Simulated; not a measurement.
Lv XXV, 92 electrons, occupied as [Xe] 4f14 5d10 5f(5/2: 6, 7/2: 6) 6s1 6p(1/2: 1, 3/2: 0) (not the ground configuration). Calculated with a radial shooting solver on a logarithmic mesh with Libxc functionals: Dirac Kohn-Sham, PBE, spin-unpolarised, spherical densities, finite nucleus; Fermi nuclear charge, rms radius 6.12 fm (estimated from 0.836 A^(1/3) + 0.57 fm).

X-ray form factor f0, the Fourier transform of the density (f0(0) = 92):

| sin(theta)/lambda (1/angstrom) | f0 (electrons) |
|---|---|
| 0.05 | 91.745 |
| 0.1 | 90.986 |
| 0.15 | 89.749 |
| 0.2 | 88.071 |
| 0.25 | 86.003 |
| 0.3 | 83.603 |
| 0.4 | 78.073 |
| 0.5 | 72.016 |
| 0.6 | 65.919 |
| 0.8 | 54.950 |
| 1 | 46.547 |
| 1.25 | 39.284 |
| 1.5 | 34.198 |
| 2 | 26.517 |

Time and hardware: the run behind this took 0.25 s of wall time on one thread (processor not recorded).
